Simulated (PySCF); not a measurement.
In(F)(OH)2(SH2) (FH₄InO₂S), SMILES S.[OH][In]([F])[OH] (of its parts, which are bonded in the computed structure), neutral, multiplicity 1.

Coordinates come from a B3LYP-D3(BJ)/def2-SVP optimisation. The def2 effective core potentials stand for the cores of In; spin–orbit coupling is left out. Other conformers were not sampled.

Two levels are set side by side: PBE/def2-TZVP (PySCF) and r2SCAN/def2-TZVP (PySCF). Same geometry, gas phase. Differences are taken from unrounded values.

```csv
quantity,PBE
orbital gap (eV),4.15
highest occupied level (eV),-6.84
lowest empty level (eV),-2.69
dipole moment (D),2.07
mean polarisability (bohr³),66.1
```

Problem. These are the PBE values. What does r2SCAN give? (An estimate is asked for; the answer gives what the named calculation found.)

Solution. 
| quantity | r2SCAN | PBE minus r2SCAN |
|---|---|---|
| orbital gap (eV) | 4.77 | -0.61 |
| highest occupied level (eV) | -7.20 | 0.36 |
| lowest empty level (eV) | -2.44 | -0.25 |
| dipole moment (D) | 2.09 | -0.01 |
| mean polarisability (bohr³) | 63.4 | 2.7 |

Rough cost on one machine, each run with all the roots and properties that it gave: r2SCAN against PBE about 3 times.
